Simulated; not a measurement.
**Nudged elastic band run: NaW₁₆**

Input file:

```yaml
crystal:
  lattice:
    - [6.32, 0.0, 0.0]
    - [0.0, 6.32, 0.0]
    - [0.0, 0.0, 6.32]
  atoms:
    - { symbol: W, position: [0.00025239, -0.01189449, 0.00516178] }
    - { symbol: W, position: [0.50021535, -0.00466026, -0.00214325] }
    - { symbol: W, position: [0.00023144, 0.49269426, 0.00515507] }
    - { symbol: W, position: [0.00015416, -0.01184771, 0.50046508] }
    - { symbol: W, position: [0.25090207, 0.24171206, 0.259964] }
    - { symbol: W, position: [0.50023646, 0.49100504, 0.01086888] }
    - { symbol: W, position: [0.50024175, -0.01773947, 0.50231078] }
    - { symbol: W, position: [0.7494504, 0.24170418, 0.25995877] }
    - { symbol: W, position: [0.00030437, 0.49039618, 0.50275743] }
    - { symbol: W, position: [0.22881431, 0.75858633, 0.23466895] }
    - { symbol: W, position: [0.21393779, 0.2172614, 0.77598983] }
    - { symbol: W, position: [0.50027619, 0.57642739, 0.41674405] }
    - { symbol: W, position: [0.77172976, 0.75856412, 0.23465882] }
    - { symbol: W, position: [0.78667699, 0.21727774, 0.77600408] }
    - { symbol: W, position: [0.25084982, 0.73329364, 0.75147653] }
    - { symbol: W, position: [0.74949405, 0.73323306, 0.75152645] }
    - { symbol: Na, position: [0.50037308, 0.35072753, 0.64247656] }
basis:
  ecutwfc: 420.0
kpoints:
  mp_grid: { grid: [3, 3, 3] }
hamiltonian:
  xc: pbesol
scf:
  occupations: { method: gaussian, width: 0.15 }
  lower_state_search: "off"
neb:
  images: 7
  f_tol: 0.05
  initial_path: linear
  max_iterations: 38
  optimiser: lbfgs
  final_atoms:
    - { symbol: W, position: [0.00478377, -0.01175572, -3.872e-05] }
    - { symbol: W, position: [0.50013344, -0.01166318, -3.34e-05] }
    - { symbol: W, position: [0.0045924, 0.49278397, -8.283e-05] }
    - { symbol: W, position: [-0.00239184, -0.00464354, 0.49991593] }
    - { symbol: W, position: [0.2594907, 0.2418407, 0.2506616] }
    - { symbol: W, position: [0.5023945, 0.49045798, -6.683e-05] }
    - { symbol: W, position: [0.50194991, -0.01753066, 0.4999009] }
    - { symbol: W, position: [0.77565643, 0.21731532, 0.21365796] }
    - { symbol: W, position: [0.01035615, 0.49098793, 0.4998979] }
    - { symbol: W, position: [0.23423851, 0.75862259, 0.22847282] }
    - { symbol: W, position: [0.25951159, 0.24183606, 0.74916635] }
    - { symbol: W, position: [0.41649431, 0.57661355, 0.49995752] }
    - { symbol: W, position: [0.75111844, 0.73342205, 0.25062177] }
    - { symbol: W, position: [0.77563145, 0.21729377, 0.78617511] }
    - { symbol: W, position: [0.23415982, 0.75868288, 0.77137923] }
    - { symbol: W, position: [0.75110125, 0.7334171, 0.74918429] }
    - { symbol: Na, position: [0.64196966, 0.35074724, 0.49993292] }
  order_check: true
```

Command:

```bash
$ dft run input.yaml --threads 4 --pin off --max-ram 10240MiB --backend cpu --events-out ev --progress --plain --runs-dir out
```

Output, in part (warnings, iteration lines):

```
NEB end point (image 0): max|allowed force component| = 1.556e-2 eV/Å (the criterion of neb.relax_end_points is 1.000e-2)
NEB end point (image 8): max|allowed force component| = 1.605e-2 eV/Å (the criterion of neb.relax_end_points is 1.000e-2)
NEB iter   1: max|band force component| = 1.043e1 eV/Å  barrier→ = 1.8088 eV  barrier← = 1.8088 eV  Δτ_max = 0.1762 Å  (68 SCF iters)
NEB iter   2: max|band force component| = 3.150e0 eV/Å  barrier→ = 0.6794 eV  barrier← = 0.6794 eV  Δτ_max = 0.0429 Å  (50 SCF iters)
NEB iter   3: max|band force component| = 1.270e0 eV/Å  barrier→ = 0.2805 eV  barrier← = 0.2805 eV  Δτ_max = 0.0397 Å  (42 SCF iters)
NEB iter   4: max|band force component| = 4.041e-1 eV/Å  barrier→ = 0.1741 eV  barrier← = 0.1741 eV  CI = image 4  Δτ_max = 0.0070 Å  (42 SCF iters)
NEB iter   5: max|band force component| = 2.661e-1 eV/Å  barrier→ = 0.1613 eV  barrier← = 0.1614 eV  CI = image 4  Δτ_max = 0.0237 Å  (42 SCF iters)
NEB iter   6: max|band force component| = 3.691e-1 eV/Å  barrier→ = 0.1387 eV  barrier← = 0.1387 eV  CI = image 4  Δτ_max = 0.0056 Å  (42 SCF iters)
NEB iter   7: max|band force component| = 2.507e-1 eV/Å  barrier→ = 0.1350 eV  barrier← = 0.1350 eV  CI = image 4  Δτ_max = 0.0242 Å  (42 SCF iters)
NEB iter   8: max|band force component| = 2.226e-1 eV/Å  barrier→ = 0.1235 eV  barrier← = 0.1235 eV  CI = image 4  Δτ_max = 0.0275 Å  (42 SCF iters)
NEB iter   9: max|band force component| = 4.529e-1 eV/Å  barrier→ = 0.1137 eV  barrier← = 0.1137 eV  CI = image 4  Δτ_max = 0.0086 Å  (42 SCF iters)
NEB iter  10: max|band force component| = 1.458e-1 eV/Å  barrier→ = 0.1085 eV  barrier← = 0.1086 eV  CI = image 4  Δτ_max = 0.0038 Å  (42 SCF iters)
NEB iter  11: max|band force component| = 2.173e-1 eV/Å  barrier→ = 0.1066 eV  barrier← = 0.1066 eV  CI = image 4  Δτ_max = 0.0033 Å  (42 SCF iters)
NEB iter  12: max|band force component| = 1.407e-1 eV/Å  barrier→ = 0.1053 eV  barrier← = 0.1053 eV  CI = image 4  Δτ_max = 0.0109 Å  (42 SCF iters)
NEB iter  13: max|band force component| = 2.867e-1 eV/Å  barrier→ = 0.1025 eV  barrier← = 0.1025 eV  CI = image 4  Δτ_max = 0.0054 Å  (42 SCF iters)
NEB iter  14: max|band force component| = 1.462e-1 eV/Å  barrier→ = 0.1008 eV  barrier← = 0.1008 eV  CI = image 4  Δτ_max = 0.0041 Å  (42 SCF iters)
NEB iter  15: max|band force component| = 1.911e-1 eV/Å  barrier→ = 0.0997 eV  barrier← = 0.0997 eV  CI = image 4  Δτ_max = 0.0028 Å  (42 SCF iters)
NEB iter  16: max|band force component| = 1.232e-1 eV/Å  barrier→ = 0.0987 eV  barrier← = 0.0988 eV  CI = image 4  Δτ_max = 0.0086 Å  (42 SCF iters)
NEB iter  17: max|band force component| = 2.545e-1 eV/Å  barrier→ = 0.0970 eV  barrier← = 0.0970 eV  CI = image 4  Δτ_max = 0.0048 Å  (42 SCF iters)
NEB iter  18: max|band force component| = 1.315e-1 eV/Å  barrier→ = 0.0956 eV  barrier← = 0.0956 eV  CI = image 4  Δτ_max = 0.0037 Å  (42 SCF iters)
NEB iter  19: max|band force component| = 1.697e-1 eV/Å  barrier→ = 0.0948 eV  barrier← = 0.0948 eV  CI = image 4  Δτ_max = 0.0025 Å  (42 SCF iters)
NEB iter  20: max|band force component| = 1.104e-1 eV/Å  barrier→ = 0.0940 eV  barrier← = 0.0940 eV  CI = image 4  Δτ_max = 0.0078 Å  (42 SCF iters)
NEB iter  21: max|band force component| = 2.301e-1 eV/Å  barrier→ = 0.0926 eV  barrier← = 0.0926 eV  CI = image 4  Δτ_max = 0.0043 Å  (42 SCF iters)
NEB iter  22: max|band force component| = 1.167e-1 eV/Å  barrier→ = 0.0915 eV  barrier← = 0.0915 eV  CI = image 4  Δτ_max = 0.0033 Å  (42 SCF iters)
NEB iter  23: max|band force component| = 1.512e-1 eV/Å  barrier→ = 0.0908 eV  barrier← = 0.0908 eV  CI = image 4  Δτ_max = 0.0023 Å  (42 SCF iters)
NEB iter  24: max|band force component| = 9.904e-2 eV/Å  barrier→ = 0.0902 eV  barrier← = 0.0902 eV  CI = image 4  Δτ_max = 0.0071 Å  (42 SCF iters)
NEB iter  25: max|band force component| = 2.078e-1 eV/Å  barrier→ = 0.0891 eV  barrier← = 0.0891 eV  CI = image 4  Δτ_max = 0.0038 Å  (42 SCF iters)
NEB iter  26: max|band force component| = 1.035e-1 eV/Å  barrier→ = 0.0882 eV  barrier← = 0.0882 eV  CI = image 4  Δτ_max = 0.0030 Å  (42 SCF iters)
NEB iter  27: max|band force component| = 1.350e-1 eV/Å  barrier→ = 0.0877 eV  barrier← = 0.0877 eV  CI = image 4  Δτ_max = 0.0020 Å  (42 SCF iters)
NEB iter  28: max|band force component| = 8.896e-2 eV/Å  barrier→ = 0.0872 eV  barrier← = 0.0872 eV  CI = image 4  Δτ_max = 0.0064 Å  (42 SCF iters)
NEB iter  29: max|band force component| = 1.878e-1 eV/Å  barrier→ = 0.0863 eV  barrier← = 0.0863 eV  CI = image 4  Δτ_max = 0.0034 Å  (42 SCF iters)
NEB iter  30: max|band force component| = 9.209e-2 eV/Å  barrier→ = 0.0856 eV  barrier← = 0.0856 eV  CI = image 4  Δτ_max = 0.0027 Å  (42 SCF iters)
NEB iter  31: max|band force component| = 1.209e-1 eV/Å  barrier→ = 0.0852 eV  barrier← = 0.0852 eV  CI = image 4  Δτ_max = 0.0018 Å  (42 SCF iters)
NEB iter  32: max|band force component| = 8.008e-2 eV/Å  barrier→ = 0.0848 eV  barrier← = 0.0848 eV  CI = image 4  Δτ_max = 0.0058 Å  (42 SCF iters)
NEB iter  33: max|band force component| = 1.700e-1 eV/Å  barrier→ = 0.0840 eV  barrier← = 0.0840 eV  CI = image 4  Δτ_max = 0.0031 Å  (42 SCF iters)
NEB iter  34: max|band force component| = 8.218e-2 eV/Å  barrier→ = 0.0834 eV  barrier← = 0.0835 eV  CI = image 4  Δτ_max = 0.0025 Å  (42 SCF iters)
NEB iter  35: max|band force component| = 1.087e-1 eV/Å  barrier→ = 0.0831 eV  barrier← = 0.0831 eV  CI = image 4  Δτ_max = 0.0016 Å  (42 SCF iters)
NEB iter  36: max|band force component| = 7.227e-2 eV/Å  barrier→ = 0.0828 eV  barrier← = 0.0828 eV  CI = image 4  Δτ_max = 0.0053 Å  (42 SCF iters)
NEB iter  37: max|band force component| = 1.543e-1 eV/Å  barrier→ = 0.0822 eV  barrier← = 0.0822 eV  CI = image 4  Δτ_max = 0.0028 Å  (42 SCF iters)
NEB iter  38: max|band force component| = 7.362e-2 eV/Å  barrier→ = 0.0817 eV  barrier← = 0.0817 eV  CI = image 4  Δτ_max = 0.0023 Å  (42 SCF iters)
Error: NEB band did not converge after 38 iterations: max|band force component| = 7.36e-2 eV/Å (threshold 5.0e-2); raise `neb.max_iterations` in a new run, which can start from the last band evaluated (`neb.initial_path`, with `crystal.atoms` and `neb.final_atoms` set to its first and last images), …
```

The run ended unconverged. The band didn't meet its force threshold, so its energies are provisional: the largest band force was still 0.07 eV/Å, and over the last iterations the top stayed at 0.08 eV. Limits of this set-up: coarse k mesh, a small cell, in which the defect meets its images, a typed lattice constant that wasn't relaxed here.

Final band (atoms are numbered from 1 in the order of the input):

| image | path coordinate (Å) | energy (eV) | W2–Na17 (Å) | W15–Na17 (Å) | W4–Na17 (Å) |
| --- | --- | --- | --- | --- | --- |
| 0 | 0.00 | 0.000 | 3.18 | 2.97 | 4.00 |
| 1 | 0.23 | 0.020 | 3.16 | 3.14 | 3.84 |
| 2 | 0.46 | 0.052 | 3.16 | 3.33 | 3.66 |
| 3 | 0.69 | 0.074 | 3.21 | 3.51 | 3.49 |
| 4 | 0.92 | 0.082 | 3.33 | 3.67 | 3.33 |
| 5 | 1.15 | 0.074 | 3.49 | 3.81 | 3.21 |
| 6 | 1.38 | 0.052 | 3.66 | 3.90 | 3.16 |
| 7 | 1.61 | 0.020 | 3.84 | 3.97 | 3.16 |
| 8 | 1.84 | 0.000 | 4.00 | 4.03 | 3.18 |

Run time: 50 min on 4 threads of AMD EPYC 7B13 (Zen 3) (shared host), peak memory 3.1 GiB.
